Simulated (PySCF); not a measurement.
CF, charge +1, singlet, geometry from GFN2-xTB (a state made from the parent by changing its charge); CASSCF(4,5)/6-31G (PySCF).

The PySCF input:
```python
from pyscf import gto, scf, mcscf
import numpy

mol = gto.M(
    atom='''
C    -0.00000000   -0.00000000   -0.68022344
F     0.00000000    0.00000000    0.45348229
''',
    basis='6-31g',
    charge=1,
    verbose=4,
)

mf = scf.RHF(mol)
mf.kernel()
mc = mcscf.CASSCF(mf, 5, 4)
mc.fix_spin_(ss=0.0)
mc.kernel()
occ = numpy.linalg.eigvalsh(mc.fcisolver.make_rdm1(mc.ci, mc.ncas, mc.nelecas))[::-1]
ss = mc.fcisolver.spin_square(mc.ci, mc.ncas, mc.nelecas)[0]
print('natural occupations', occ.round(4), ' <S^2>', round(ss, 4))
```

**Question.** What does PySCF print? Leave out banner, timings and long lists.

**Answer.** 
```
PySCF version 2.14.0

[INPUT] verbose = 4
[INPUT] num. atoms = 2
[INPUT] num. electrons = 14
[INPUT] charge = 1
[INPUT] spin (= nelec alpha-beta = 2S) = 0
[INPUT] symmetry False subgroup None
[INPUT] Mole.unit = angstrom
[INPUT] Symbol           X                Y                Z      unit          X                Y                Z       unit  Magmom
[...]
nuclear repulsion = 25.2054555547496
number of shells = 10
number of NR pGTOs = 44
number of NR cGTOs = 18
basis = 6-31g
ecp = {}

******** <class 'pyscf.scf.hf.RHF'> ********
method = RHF
initial guess = minao
damping factor = 0
level_shift factor = 0
DIIS = <class 'pyscf.scf.diis.CDIIS'>
diis_start_cycle = 1
diis_space = 8
diis_damp = 0
SCF conv_tol = 1e-09
SCF conv_tol_grad = None
SCF max_cycles = 50
direct_scf = True
direct_scf_tol = 1e-13
Set gradient conv threshold to 3.16228e-05
Initial guess from minao.
init E= -137.499530990425
[...]
cycle= 1 E= -136.690606568446  delta_E= 0.809  |g|= 0.483  |ddm|=  1.5
[...]
cycle= 2 E= -136.751752322084  delta_E= -0.0611  |g|= 0.176  |ddm|= 0.682
[...]
cycle= 3 E= -136.756510585562  delta_E= -0.00476  |g|= 0.0879  |ddm|= 0.141
[...]
cycle= 4 E= -136.757649046019  delta_E= -0.00114  |g|= 0.00881  |ddm|= 0.042
[...]
cycle= 5 E= -136.757681278102  delta_E= -3.22e-05  |g|= 0.00215  |ddm|= 0.012
[...]
cycle= 6 E= -136.757683868765  delta_E= -2.59e-06  |g|= 0.000331  |ddm|= 0.00414
[...]
cycle= 7 E= -136.757683914254  delta_E= -4.55e-08  |g|= 2.99e-05  |ddm|= 0.000577
[...]
cycle= 8 E= -136.757683914571  delta_E= -3.17e-10  |g|= 2.05e-06  |ddm|= 3.98e-05
[...]
Extra cycle  E= -136.757683914572  delta_E= -9.09e-13  |g|= 9.75e-07  |ddm|= 2.48e-06
converged SCF energy = -136.757683914572

******** <class 'pyscf.mcscf.mc1step.CASSCF'> ********
CAS (2e+2e, 5o), ncore = 5, nvir = 8
max_cycle_macro = 50
max_cycle_micro = 4
conv_tol = 1e-07
conv_tol_grad = None
orbital rotation max_stepsize = 0.02
orbital rotation threshold for CI restart = 0.01
augmented hessian ah_max_cycle = 30
augmented hessian ah_conv_tol = 1e-12
augmented hessian ah_linear dependence = 1e-14
augmented hessian ah_level shift = 1e-08
augmented hessian ah_start_tol = 2.5
augmented hessian ah_start_cycle = 3
augmented hessian ah_grad_trust_region = 3
kf_trust_region = 3
kf_interval = 4
ci_response_space = 4
ci_grad_trust_region = 3
with_dep4 0
natorb = False
canonicalization = True
sorting_mo_energy = False
ao2mo_level = 2
internal_rotation = False
[...]
CASCI E = -136.787391929635  S^2 = 0.0000000
[...]
macro iter   1 ( 21 JK    4 micro), CASSCF E = -136.799723115670  dE = -1.23311860e-02  S^2 = 0.0000000
               |grad[o]|=0.0383  |grad[c]|=0.0187  |ddm|=0.0447  |maxRot[o]|= 0.31
macro iter   2 ( 21 JK    4 micro), CASSCF E = -136.804097321173  dE = -4.37420550e-03  S^2 = 0.0000000
               |grad[o]|=0.0292  |grad[c]|=0.00768  |ddm|=0.0168  |maxRot[o]|=0.311
macro iter   3 ( 11 JK    4 micro), CASSCF E = -136.804264656477  dE = -1.67335304e-04  S^2 = 0.0000000
               |grad[o]|=0.00998  |grad[c]|=0.00245  |ddm|=0.00966  |maxRot[o]|=0.032
macro iter   4 ( 10 JK    4 micro), CASSCF E = -136.804275421674  dE = -1.07651965e-05  S^2 = 0.0000000
               |grad[o]|=0.00149  |grad[c]|=0.000894  |ddm|=0.00269  |maxRot[o]|=0.011
macro iter   5 (  3 JK    1 micro), CASSCF E = -136.804276351418  dE = -9.29744516e-07  S^2 = 0.0000000
               |grad[o]|=0.000454  |grad[c]|=0.000635  |ddm|=0.000475  |maxRot[o]|=0.00247
macro iter   6 (  3 JK    1 micro), CASSCF E = -136.804276981595  dE = -6.30176658e-07  S^2 = 0.0000000
               |grad[o]|=0.000357  |grad[c]|=0.000524  |ddm|=0.000399  |maxRot[o]|=0.00199
macro iter   7 (  3 JK    1 micro), CASSCF E = -136.804277416304  dE = -4.34709222e-07  S^2 = 0.0000000
               |grad[o]|=0.00029  |grad[c]|=0.000436  |ddm|=0.000327  |maxRot[o]|=0.00163
macro iter   8 (  3 JK    1 micro), CASSCF E = -136.804277717669  dE = -3.01364679e-07  S^2 = 0.0000000
               |grad[o]|=0.000239  |grad[c]|=0.000364  |ddm|=0.000269  |maxRot[o]|=0.00136
macro iter   9 (  3 JK    1 micro), CASSCF E = -136.804277927035  dE = -2.09366476e-07  S^2 = 0.0000000
               |grad[o]|=0.000198  |grad[c]|=0.000304  |ddm|=0.000171  |maxRot[o]|=0.00114
macro iter  10 (  3 JK    1 micro), CASSCF E = -136.804278067181  dE = -1.40145261e-07  S^2 = 0.0000000
               |grad[o]|=0.000156  |grad[c]|=0.000254  |ddm|=0.000157  |maxRot[o]|=0.000923
macro iter  11 (  3 JK    1 micro), CASSCF E = -136.804278166848  dE = -9.96676306e-08  S^2 = 0.0000000
               |grad[o]|=0.000127  |grad[c]|=0.000214  |ddm|=0.000137  |maxRot[o]|=0.000777
1-step CASSCF converged in  11 macro ( 84 JK  23 micro) steps
CASSCF canonicalization
Density matrix diagonal elements [1.9729735  1.93090571 0.04183312 0.04360425 0.01068342]
CASSCF energy = -136.804278166848
CASCI E = -136.804278166848  E(CI) = -7.44653531756128  S^2 = 0.0000000
natural occupations [1.9775 1.932  0.0418 0.0392 0.0096]  <S^2> 0.0
```
